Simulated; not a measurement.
Computed with an electronic-structure code on PBE0-D4/def2-TZVP structures; ΔE is electronic, products minus reactants. CBS: MP2 limit from def2 TZ/QZ plus the TZ coupled-cluster correction, frozen cores. This one scheme is used for every species. DFT in def2-TZVPP. B3LYP here is the variant with VWN-RPA as its local correlation; programs differ in this. Scalar relativity is left out up to krypton. Each species was taken in one conformer, which may not be the lowest. Close contacts that the SMILES don't draw, and that count in the energies: Zn···S 2.57 Å in `N[C](=S)[ZnH]`.

Consider the formal exchange of groups at a Zn–C bond: `O[CH2][ZnH]` + `NC(O)=S` → `N[C](=S)[ZnH]` + `OCO`.

(1) Is it downhill or uphill in electronic energy at CCSD(T)/CBS, and by how much? (An estimate is asked.)

(2) What do these levels give: PBE-D4, r2SCAN-D4, ωB97M-V, B3LYP, HF/CBS(def2), CCSD/CBS(def2)? (Best estimate.)

Largest T1 diagnostic among the species: 0.019.

Answers

(1) The calculation gave: Downhill: ΔE = -0.25 eV.

(2) Computed: PBE-D4 -0.13, r2SCAN-D4 -0.16, ωB97M-V -0.17, B3LYP -0.12, HF/CBS(def2) -0.24, CCSD/CBS(def2) -0.24 eV.

Wall-clock times of runs on species here (7 atoms): PBE-D4/def2-TZVPP single point (4 runs), 1.1 to 2.6 s each; PBE0-D4/def2-TZVP vibrational analysis (3 runs), 43 to 85 s each. They ran on 2 to 4 threads of various AMD EPYC, Arm Neoverse and Intel Xeon processors. The hosts were shared, and the program was a development build.
